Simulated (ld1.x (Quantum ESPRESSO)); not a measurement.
copper (Cu) PAW: all-electron and pseudo phase curves

| Item | Value |
| --- | --- |
| Element | Cu |
| Generator | ld1.x (Quantum ESPRESSO) 7.5 |
| Type | PAW |
| Functional | PBEsol |
| Relativity | fully relativistic |
| Frozen core | [Ne] |
| Valence charge | 19 |
| Reference configuration | 3s2 3p6 3d10 4s1 4p0 |
| Partial waves | 3s (bound): rcut 1.02, rcutus 1.08 bohr; 4s (bound): rcut 1.02, rcutus 1.08 bohr; 3p (bound): rcut 1.05, rcutus 1.30 bohr; 4p (bound, empty): rcut 1.05, rcutus 1.30 bohr; 3d (bound): rcut 0.70, rcutus 0.75 bohr; 3d channel at 0.6 Ry: rcut 0.70, rcutus 0.75 bohr |
| Local potential | all-electron potential smoothed inside 1.30 bohr (lloc = -2) |
| Core correction | a·sin(br)/r model core, default radius (ld1.x builds one for every PAW set, though the input has nlcc=.false.) |
| Augmentation charge | BESSEL, radius 0.65 bohr |

Open shells are filled in proportion to 2j + 1 (rel_dist='average').

The phase is arctan(r·u′/u) with u = r·R(r), unwrapped; energies in Ry, scanned from -10 to 5 Ry. A pole is an energy at which the radial function vanishes at the test radius. The pseudo phase is shifted by a multiple of π to meet the all-electron one at the reference energy, and phase errors are pseudo minus all-electron; the curves can meet again beyond the range given. Levels narrower than the energy grid can be missing from the lists of poles.

```json
{"channel": "s", "radius (bohr)": "1.40", "reference energy (Ry)": "-0.34", "poles, all-electron": "-7.85", "poles, pseudo": "-7.85", "unbroken range about the reference energy with phases within 0.05 rad": "the whole range", "phase error 1 Ry above the reference energy (rad)": "+0.000"}
{"channel": "p1/2", "radius (bohr)": "1.40", "reference energy (Ry)": "-0.05", "poles, all-electron": "-4.69", "poles, pseudo": "-4.69", "unbroken range about the reference energy with phases within 0.05 rad": "the whole range", "phase error 1 Ry above the reference energy (rad)": "-0.000"}
{"channel": "p3/2", "radius (bohr)": "1.40", "reference energy (Ry)": "-0.05", "poles, all-electron": "-4.45", "poles, pseudo": "-4.45", "unbroken range about the reference energy with phases within 0.05 rad": "the whole range", "phase error 1 Ry above the reference energy (rad)": "-0.000"}
{"channel": "d3/2", "radius (bohr)": "1.40", "reference energy (Ry)": "-0.38", "poles, all-electron": "0.91", "poles, pseudo": "0.91", "unbroken range about the reference energy with phases within 0.05 rad": "the whole range", "phase error 1 Ry above the reference energy (rad)": "+0.000"}
{"channel": "d5/2", "radius (bohr)": "1.40", "reference energy (Ry)": "-0.36", "poles, all-electron": "0.95", "poles, pseudo": "0.95", "unbroken range about the reference energy with phases within 0.05 rad": "the whole range", "phase error 1 Ry above the reference energy (rad)": "-0.000"}
```

The ghost test of this file was not conclusive.

Phases in the p3/2 channel:

| E (Ry) | all-electron | pseudo |
| --- | --- | --- |
| -10.00 | 1.298 | 1.297 |
| -9.52 | 1.284 | 1.284 |
| -9.04 | 1.267 | 1.267 |
| -8.56 | 1.245 | 1.245 |
| -8.08 | 1.217 | 1.216 |
| -7.60 | 1.176 | 1.175 |
| -7.12 | 1.110 | 1.110 |
| -6.64 | 0.986 | 0.986 |
| -6.16 | 0.663 | 0.663 |
| -5.68 | -0.406 | -0.406 |
| -5.20 | -1.254 | -1.254 |
| -4.72 | -1.502 | -1.502 |
| -4.24 | -1.609 | -1.609 |
| -3.76 | -1.671 | -1.671 |
| -3.28 | -1.714 | -1.714 |
| -2.80 | -1.747 | -1.747 |
| -2.32 | -1.775 | -1.775 |
| -1.84 | -1.801 | -1.801 |
| -1.36 | -1.825 | -1.825 |
| -0.88 | -1.850 | -1.850 |
| -0.40 | -1.877 | -1.877 |
| 0.08 | -1.905 | -1.905 |
| 0.56 | -1.937 | -1.937 |
| 1.04 | -1.973 | -1.973 |
| 1.52 | -2.015 | -2.015 |
| 2.00 | -2.066 | -2.066 |
| 2.48 | -2.128 | -2.128 |
| 2.96 | -2.207 | -2.208 |
| 3.44 | -2.309 | -2.311 |
| 3.92 | -2.445 | -2.449 |
| 4.40 | -2.626 | -2.634 |
| 4.88 | -2.864 | -2.877 |

The run behind this took 3.2 s on one thread (processor not recorded).
